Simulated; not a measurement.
Lr II, configuration [Rn] 5f14 7s2. Calculated with a radial shooting solver on a logarithmic mesh with Libxc functionals: scalar-relativistic Kohn-Sham, PW91, spin-polarised, spherical densities, finite nucleus; Fermi nuclear charge, rms radius 5.95 fm (estimated from 0.836 A^(1/3) + 0.57 fm).

Unscreened Slater integrals over Kohn-Sham orbitals (hartree). They are taken over the spin-up orbitals.

integral,value
"F0(7s,7s)",0.28391
"F0(7s,5f)",0.36102
"G3(7s,5f)",0.017740
"F0(7s,6p)",0.34730
"G1(7s,6p)",0.038488
"F0(7s,6s)",0.35622
"G0(7s,6s)",0.013406
"F0(5f,5f)",0.92310
"F2(5f,5f)",0.45633
"F4(5f,5f)",0.29811
"F6(5f,5f)",0.21907
"F0(5f,6p)",0.69184
"F2(5f,6p)",0.29073
"G2(5f,6p)",0.17704
"G4(5f,6p)",0.13188
"F0(5f,6s)",0.82159
"G3(5f,6s)",0.24412
"F0(6p,6p)",0.59985
"F2(6p,6p)",0.32694
"F0(6p,6s)",0.66444
"G1(6p,6s)",0.39704
"F0(6s,6s)",0.76671

Run time: the run behind this took 0.36 s of wall time on one thread (processor not recorded).
